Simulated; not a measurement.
Reaction (ligand exchange at a B–C bond): `CBCOC` + `O=CO` → `CBOC=O` + `COC`

Calculated with an electronic-structure code (gas phase, PBE0-D4/def2-TZVP geometries, no zero-point term in ΔE). CCSD(T)/CBS is the MP2 limit (def2-TZVPP, def2-QZVPP) plus CCSD(T) − MP2 in def2-TZVPP, frozen cores. This one scheme is used for every species. DFT in def2-TZVPP. Each species was taken in one conformer, which may not be the lowest.

`CBCOC`:

Cartesian coordinates in Å:
```
C -1.924 -0.851 -0.739
B -1.093 -0.826 0.569
C 0.273 -0.092 0.711
O 0.724 0.526 -0.467
C 1.956 1.167 -0.305
H -2.648 -0.026 -0.639
H -2.524 -1.754 -0.868
H -1.341 -0.643 -1.637
H -1.504 -1.352 1.570
H 0.191 0.642 1.536
H 1.016 -0.826 1.082
H 2.228 1.614 -1.262
H 2.743 0.460 -0.006
H 1.902 1.960 0.455
```

`O=CO`:

Z-matrix (Å, degrees):
```
C
O 1 1.194
O 1 1.335 2 125.1
H 1 1.099 2 125.1 3 -180.0
H 3 0.969 1 107.3 2 0.0
```

`CBOC=O`:

```xyz
10

C     1.017   -0.977    0.950
B     0.365   -0.159   -0.195
O    -0.708    0.657    0.112
C    -1.469    1.257   -0.833
O    -1.641    0.853   -1.937
H     0.968   -2.044    0.700
H     0.558   -0.825    1.927
H     2.087   -0.751    1.016
H     0.760   -0.169   -1.323
H    -1.937    2.160   -0.417
```

`COC`:

Z-matrix (Å, degrees):
```
C
O 1 1.399
H 1 1.090 2 107.7
H 1 1.100 2 111.6 3 119.4
H 1 1.100 2 111.6 3 -119.4
C 2 1.399 1 112.1 3 -180.0
H 6 1.100 2 111.6 1 60.6
H 6 1.090 2 107.7 1 -179.9
H 6 1.100 2 111.6 1 -60.5
```

| level | ΔE (kcal/mol) |
| --- | --- |
| PBE0-D4 | -23.0 |
| MP2/def2-QZVPP | -25.2 |

What does CCSD(T)/CBS give? (An estimate is asked.)

Computed: -25.1 kcal/mol. The listed levels differ from it by 2.1, -0.1 kcal/mol.

Largest T1 diagnostic among the species: 0.016.

From PBE to PBE0 (25 % exact exchange), in def2-TZVPP and without D4, ΔE moves by −0.7 kcal/mol. In def2-TZVPP, CCSD(T) changes the Hartree–Fock value by +2.7 kcal/mol (the triples alone add +0.2 kcal/mol) and MP2 changes it by +2.8 kcal/mol.

CCSD(T)/CBS has its own doubt, a few kJ/mol and more with outer-core shells, so smaller differences from it don't rank the levels.

Wall times of runs on species here (5 to 14 atoms): PBE0-D4/def2-TZVPP single point (4 runs), 1.1 to 2.4 s each on 2 to 4 threads; MP2/def2-QZVPP single point (3 runs), 7 to 22 s each on 2 to 4 threads; PBE0-D4/def2-TZVP relaxation (4 runs), 6 to 38 s each on 2 to 4 threads; PBE0-D4/def2-TZVP vibrational analysis (3 runs), 36 s to 1.9 min each on 2 to 4 threads; CCSD(T)/def2-TZVPP single point (4 runs), 11 s to 3.1 min each on 2 to 4 threads; CCSD(T)/def2-QZVPP single point, 8 min on 2 threads. They ran on various AMD EPYC, Arm Neoverse and Intel Xeon processors. The hosts were shared, and the program was a development build.
